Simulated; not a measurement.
Reactions of CH9NOSi2, SMILES `N[SiH2][SiH2]CO`.

Computed with an electronic-structure code on PBE0-D4/def2-TZVP structures; ΔE is electronic, products minus reactants. CBS: MP2 limit from def2 TZ/QZ plus the TZ coupled-cluster correction, frozen cores. This one scheme is used for every species. DFT in def2-TZVPP. B3LYP here is the variant with VWN-RPA as its local correlation; programs differ in this. Elements past krypton have def2 core potentials. For Ge, In, Se, Sn, Te outer-core shells are correlated without core-valence functions, which leaves a few kJ/mol of doubt a bond. Scalar relativity is left out up to krypton. Each species was taken in one conformer, which may not be the lowest.

```csv
reaction,CCSD(T)/CBS(def2) (kJ/mol)
`N[SiH2][SiH2]CO` + `ClB[SeH]` → `N[SiH2][SiH2][SeH]` + `OCBCl`,-22
`N[SiH2][SiH2]CO` + `NBCl` → `OCNBCl` + `N[SiH2][SiH3]`,?
`N[SiH2][SiH2]CO` + `[SeH][SnH3]` → `OC[SiH2][SeH]` + `N[SiH2][SnH3]`,-16
`N[SiH2][SiH2]CO` + `[NH2][AlH2]` → `N[SiH2][AlH2]` + `N[SiH2]CO`,47
`N[SiH2][SiH2]CO` + `C#CNCN` → `NCN[SiH2]N` + `C#C[SiH2]CO`,-165
`N[SiH2][SiH2]CO` + `ClC[SiH2]Cl` → `N[SiH2][SiH2]Cl` + `OCC[SiH2]Cl`,-157
`N[SiH2][SiH2]CO` + `[F][InH][F]` → `N[SiH2][SiH3]` + `O[CH2][In]([F])[F]`,?
`N[SiH2][SiH2]CO` + `[GeH3][TeH]` → `OC[SiH2][TeH]` + `N[SiH2][GeH3]`,-19
`N[SiH2][SiH2]CO` + `OBF` → `N[SiH2][SiH2]F` + `OBCO`,?
`N[SiH2][SiH2]CO` + `F[SiH2]Cl` → `OC[SiH2]Cl` + `N[SiH2][SiH2]F`,8
```

**Question.** Fill in the missing values. (An estimate is asked.)

**Answer.** The calculation gave: `N[SiH2][SiH2]CO` + `NBCl` → `OCNBCl` + `N[SiH2][SiH3]`: +22.4 kJ/mol; `N[SiH2][SiH2]CO` + `[F][InH][F]` → `N[SiH2][SiH3]` + `O[CH2][In]([F])[F]`: +3.1 kJ/mol; `N[SiH2][SiH2]CO` + `OBF` → `N[SiH2][SiH2]F` + `OBCO`: +2.5 kJ/mol.

Largest T1 diagnostic: 0.017, for `[F][InH][F]`.

Wall times of runs on species here (4 to 14 atoms): PBE0-D4/def2-TZVPP single point (29 runs), 1.4 to 7.5 s each on 2 to 4 threads; CCSD(T)/def2-TZVPP single point (29 runs), 6.5 s to 7.9 min each on 2 to 4 threads, plus one NVIDIA H100 GPU for 2 of the runs. They ran on various AMD EPYC, Arm Neoverse and Intel Xeon processors (where recorded). Some hosts and some GPUs were shared, so the times are rough. The program was a development build.
